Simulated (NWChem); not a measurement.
```
        SMILES   formula  geometry optimised at
-  -----------  --------  ---------------------
A     NB(Cl)Br  BNH2BrCl          PBE0/def2-SVP
B  [OH][Cd][I]     CdHOI          PBE0/def2-SVP
C       O[Se]I     HSeOI          PBE0/def2-SVP
D  [OH][Zn][I]     ZnHOI          PBE0/def2-SVP
```

**Question.** Rank by lowest singlet excitation energy, lowest first, as NWChem gives it at B3LYP/def2-SVPD, TDA; def2 core potentials past Kr. Flexible species stand in one conformer each, which need not be the lowest.

**Answer.** C (2.38 eV), B (4.15 eV), D (4.67 eV), A (6.44 eV)
